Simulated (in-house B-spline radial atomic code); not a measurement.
The outermost shell (largest non-relativistic mean radius) with and without relativity; Dirac values are averaged over j. Computed with an all-electron radial atomic-structure program (B-spline basis): non-relativistic Hartree-Fock and Dirac-Hartree-Fock, averages of the configuration (point nuclei without relativity, finite nuclei with it).

```
ion           configuration  outermost shell  radius non-relativistic (bohr)  radius Dirac (bohr)  radius change (%)  level non-relativistic (eV)  level Dirac (eV)  spin-orbit splitting (eV)
 He                     1s2               1s                         0.92727              0.92722         -0.0054038                      -24.979            -24.98                          -
 Mg                [Ne] 3s2               3s                          3.2529                3.248           -0.15211                       -6.886           -6.8965                          -
 Cu           [Ar] 3d10 4s1               4s                          3.3311               3.2615            -2.0901                       -6.490           -6.6606                          -
 Zn           [Ar] 3d10 4s2                ?                               ?                    ?                  ?                            ?                 ?                          ?
 Ga       [Ar] 3d10 4s2 4p1               4p                          3.4243               3.4226           -0.04723                       -5.674           -5.6364                   0.098205
 Sr                [Kr] 5s2                ?                               ?                    ?                  ?                            ?                 ?                          ?
 In       [Kr] 4d10 5s2 5p1               5p                          3.7779               3.7607           -0.45707                       -5.368           -5.3015                    0.26388
 Tb            [Xe] 4f9 6s2               6s                          4.7417               4.4791             -5.539                       -4.753           -5.0473                          -
 Bi  [Xe] 4f14 5d10 6s2 6p3               6p                          3.1365               3.0508            -2.7328                       -7.788           -7.8082                     2.1036
 Ac            [Rn] 6d1 7s2               7s                          5.2341               4.6016            -12.084                       -4.381           -5.1857                          -
 No           [Rn] 5f14 7s2               7s                          4.8642               4.0298            -17.153                       -4.639           -5.6962                          -
 Lr       [Rn] 5f14 7s2 7p1                ?                               ?                    ?                  ?                            ?                 ?                          ?
 Hs       [Rn] 5f14 6d6 7s2               7s                          3.9331               2.8806            -26.759                       -5.985           -9.8456                          -
```

Fill in the row of Zn.

outermost shell: 4s; radius non-relativistic (bohr): 2.8977; radius Dirac (bohr): 2.8484; radius change (%): -1.7031; level non-relativistic (eV): -7.960; level Dirac (eV): -8.1263.

Fill in the row of Sr.

outermost shell: 5s; radius non-relativistic (bohr): 4.633; radius Dirac (bohr): 4.564; radius change (%): -1.4887; level non-relativistic (eV): -4.856; level Dirac (eV): -4.9324.

Fill in the row of Lr.

outermost shell: 7p; radius non-relativistic (bohr): 5.2528; radius Dirac (bohr): 5.2835; radius change (%): 0.58434; level non-relativistic (eV): -4.155; level Dirac (eV): -3.8426; spin-orbit splitting (eV): 0.96421.

Cost: 26 timed runs behind this needed 0.02 to 3.4 s of wall time each (median 0.28 s), on one thread (processor not recorded).
